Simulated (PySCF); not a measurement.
BrSi, SMILES [Si]Br (connectivity only; charge and spin as stated), charge +1, multiplicity 1. Heavy atoms are numbered as in [Si:1][Br:2].

Geometry optimised at B3LYP-D3(BJ)/def2-TZVP. The spin state was assumed, not searched.

All values below come from PySCF with PBE0/def2-TZVPD.

Atomic charges (e), one atom of each kind:

```csv
atom,meta-Löwdin,IAO
Si1,0.85,0.88
Br2,0.15,0.12
```
